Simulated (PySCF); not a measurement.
Compound: C6H10GeO2Si.
SMILES with atom numbers: `[GeH3:1][O:2][SiH2:3][O:4][c:5]1[cH:6][cH:7][cH:8][cH:9][cH:10]1` (hydrogens: H11, H12, H13 on Ge1; H14, H15 on Si3; H16 on C6; H17 on C7; H18 on C8; H19 on C9; H20 on C10)

Structure used (PBE0-D3(BJ)/def2-SVP), in Å, numbered top down from 1:
```
atom  x, y, z in Å
Ge1    3.757   -1.362   -0.225
O2     3.174    0.135   -1.016
Si3    1.692    0.830   -1.069
O4     0.707   -0.200   -0.178
C5    -0.610   -0.132    0.116
C6    -1.166   -1.167    0.875
C7    -2.517   -1.140    1.203
C8    -3.330   -0.086    0.782
C9    -2.773    0.943    0.026
C10   -1.420    0.927   -0.309
H11    5.254   -1.417   -0.559
H12    3.003   -2.560   -0.822
H13    3.522   -1.245    1.289
H14    1.188    0.917   -2.468
H15    1.708    2.179   -0.435
H16   -0.517   -1.984    1.196
H17   -2.941   -1.954    1.797
H18   -4.390   -0.068    1.041
H19   -3.396    1.775   -0.311
H20   -0.995    1.741   -0.902
```

All values: PBE0/pcSseg-1 (PySCF, non-relativistic), on one gas-phase PBE0-D3(BJ)/def2-SVP geometry that isn't relaxed in the solvent. The solvent is an IEF-PCM continuum (van der Waals radii × 1.2). Only the electrostatic response of the medium enters. Spin–orbit coupling is left out although an atom past zinc is present.

```
run  E − E(gas) (kcal/mol)  HOMO (eV)  HOMO–LUMO gap (eV)  dipole (D)
gas                   0.00      -6.69                6.38        0.61
  P                  -1.71      -6.71                6.39        0.65
  Q                  -4.01      -6.78                6.40        0.67
```

The runs were made in benzene and methanol. Which run belongs to which solvent?

P = benzene, Q = methanol. The dielectric constants are 2.271 (benzene), 32.61 (methanol), and the energy falls further as ε rises. In this model the ground state sees the solvent through ε alone.

How constant is the ratio of the lowering to (ε − 1)/(2ε + 1)?

| solvent | (ε − 1)/(2ε + 1) | E − E(gas) (kcal/mol) | ratio (kcal/mol) | polarisation term (kcal/mol) |
| --- | --- | --- | --- | --- |
| benzene | 0.229 | -1.71 | -7.5 | -1.79 |
| methanol | 0.477 | -4.01 | -8.4 | -4.46 |

The ratio changes by +12.6 % in size from benzene to methanol. The polarisation term is half the interaction of the solute with the induced surface charges.

Time and hardware: 3 timed runs behind this (PBE0/pcSseg-1 NMR shielding; inputs of 20 atoms) took 71 to 75 s of wall time each, on one thread of Arm Neoverse V2. The hosts were shared with other jobs, which can slow a run.
